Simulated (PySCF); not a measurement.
C₂H₈FNSi, SMILES C[C@@H](N)[SiH2]F.

The structure is a stationary point at PBE0-D3(BJ)/def2-SVP. The structure was generated by enumeration; whether it is a known compound was not checked. The values are those of a single conformer.

Two levels are set side by side: TDA-PBE/def2-SVPD (PySCF) and TDA-B3LYP/def2-SVPD (PySCF). Vertical, same geometry. The lowest singlet is HOMO→LUMO 99 % with PBE and HOMO→LUMO 96 % with the other functional; states are paired by order. Differences are taken from unrounded values.

```json
[
 {"quantity": "lowest singlet excitation (eV)", "TDA-B3LYP": "5.90"},
 {"quantity": "lowest triplet excitation (TDA) (eV)", "TDA-B3LYP": "5.71"}
]
```

Problem. What does TDA-PBE give, and how far is it from TDA-B3LYP? (An estimate is asked for; the answer gives what the named calculation found.)

Solution. 
```csv
quantity,TDA-PBE,TDA-PBE minus TDA-B3LYP
lowest singlet excitation (eV),5.05,-0.85
lowest triplet excitation (TDA) (eV),4.92,-0.79
```

A lower first singlet is the usual sign of a functional without exact exchange. Differences between two approximate levels are no errors against the true value.

Rough cost on one machine, each run with all the roots and properties that it gave: TDA-B3LYP against TDA-PBE about 2 times.
